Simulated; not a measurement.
Results of a calculation; reference values are marked as such.
Valence configurations of neutral hassium (all share [Rn]). Level of theory: scalar-relativistic Kohn-Sham, PBE, spin-unpolarised, spherical densities, finite nucleus; Fermi nuclear charge, rms radius 5.97 fm (estimated from 0.836 A^(1/3) + 0.57 fm) (a radial shooting solver on a logarithmic mesh with Libxc functionals). Energies are relative to 5f14 6d6 7s2; eigenvalues in eV.

valence               E (eV)    e(5f)   e(6d)   e(7p)    e(7s)
5f14 6d6 7s2           0.000  -42.991  -5.162       -   -7.692
5f14 6d6 7s1 7p1       6.891  -45.182  -7.085  -2.064   -9.260
5f13 6d7 7s1 7p1      47.499  -51.001  -8.036  -2.057   -9.525
5f14 6d7 7s1           2.686  -41.633  -4.410       -   -7.259
5f13.5 6d7 7s0.5 7p1  27.549  -47.312  -7.124  -2.002   -9.153
5f13.5 6d6 7s2 7p0.5  22.038  -47.814  -7.079  -1.684   -8.902
5f14 6d8               5.668  -40.450  -3.772       -        -
5f13 6d6 7s2 7p1      46.236  -52.705  -9.014  -2.195  -10.059
5f13 6d7 7s2          40.357  -48.730  -6.001       -   -7.878
5f12 6d8 7s2          85.638  -54.518  -6.841       -   -8.038

NIST lists [Rn] 5f14 6d6 7s2 as the ground configuration; this level of theory agrees among the configurations tried. The energies are those of spherical spin-averaged densities, not of single terms.

Time and hardware: 10 timed runs behind this took 0.18 to 0.2 s of wall time each (median 0.19 s), on one thread (processor not recorded).
